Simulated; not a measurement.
Relaxation of CH4BOSi (8 atoms, charge 1, multiplicity 1), to a largest force component of 0.02 eV/Å in at most 50 steps.

The calculation used RKS PBE0-D4/cc-pVDZ.

```xyz
8
Properties=species:S:1:pos:R:3
B -1.124 2.137 -0.437
Si -0.249 0.473 -0.129
C 0.553 -1.044 -0.302
O 1.166 -1.931 0.717
H -1.300 2.506 -1.533
H -1.434 2.834 0.453
H 0.497 -2.589 0.989
H 0.942 -1.701 -1.080
```

Question: Where does it end, and by what steps?

Answer: The run ended unconverged. The force dipped under the threshold on the way, but the program's further checks kept it going. Limits of this set-up: the dipole of an ion depends on the origin. After 49 steps the energy has fallen by 3.046 eV; H5 moved furthest, 2.04 Å. Joined: B1–C3, B1–O4.

| step | energy less start (eV) | largest force component (eV/Å) | accepted |
| --- | --- | --- | --- |
| 0 | 0.0000 | 3.566 | yes |
| 2 | -0.6610 | 6.237 | no |
| 4 | -1.1519 | 0.820 | yes |
| 6 | -1.4076 | 0.992 | yes |
| 8 | -1.5242 | 0.754 | yes |
| 10 | -1.5527 | 0.287 | yes |
| 12 | -1.5571 | 0.221 | yes |
| 14 | -1.5584 | 0.033 | yes |
| 16 | -1.5586 | 0.013 | yes |
| 18 | -1.5590 | 0.036 | yes |
| 20 | -1.5747 | 0.203 | yes |
| 22 | -1.7152 | 0.446 | yes |
| 24 | -1.8935 | 0.290 | yes |
| 26 | -2.0679 | 0.821 | yes |
| 28 | -2.1489 | 0.775 | yes |
| 30 | -2.1794 | 0.103 | yes |
| 32 | -2.1852 | 0.123 | yes |
| 34 | -2.1868 | 0.131 | yes |
| 36 | -2.1889 | 0.121 | yes |
| 38 | -2.1912 | 0.064 | yes |
| 40 | -2.2036 | 0.339 | yes |
| 42 | -2.3141 | 0.331 | yes |
| 44 | -2.4402 | 1.628 | yes |
| 46 | -2.8799 | 1.054 | yes |
| 48 | -3.0000 | 0.830 | yes |
| 49 | -3.0460 | 0.442 | yes |

```xyz
8
Properties=species:S:1:pos:R:3
B -0.716 0.528 -0.246
Si 1.210 1.517 -0.076
C 0.738 -0.243 -0.313
O -0.321 -0.719 0.555
H -1.673 0.585 -0.960
H -0.500 1.515 0.557
H -0.767 -1.513 0.207
H 1.078 -0.987 -1.047
```

The run took 2.8 min on 1 thread of Arm Neoverse V1, on a shared host, peak memory 0.15 GiB.
